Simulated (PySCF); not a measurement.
Metal series [M(H2O)6]3+, each in one or more spin states. Isolated molecules, 0 K electronic values unless said otherwise. One relaxed conformer stands for each flexible species; it need not be the lowest. Multiplicities are imposed; where one is given, others were not computed.

These are TPSSh-D3(BJ)/def2-TZVP // r2SCAN-D4/def2-SVP in PySCF values and carry that method's errors. 

```csv
species,HOMO–LUMO gap (eV),mean distance from the central atom to its bonded neighbours (Å),coordination number,charge on the central atom (Mulliken) (e)
"M = Sc, multiplicity 1 ([Sc(H2O)6]3+)",6.97,2.130,6,1.59
"M = Ti, multiplicity 2 ([Ti(H2O)6]3+)",–,2.067,6,1.22
"M = Rh, multiplicity 1 ([Rh(H2O)6]3+)",4.12,2.046,6,0.75
"M = Ir, multiplicity 1",4.57,2.072,6,1.04
```
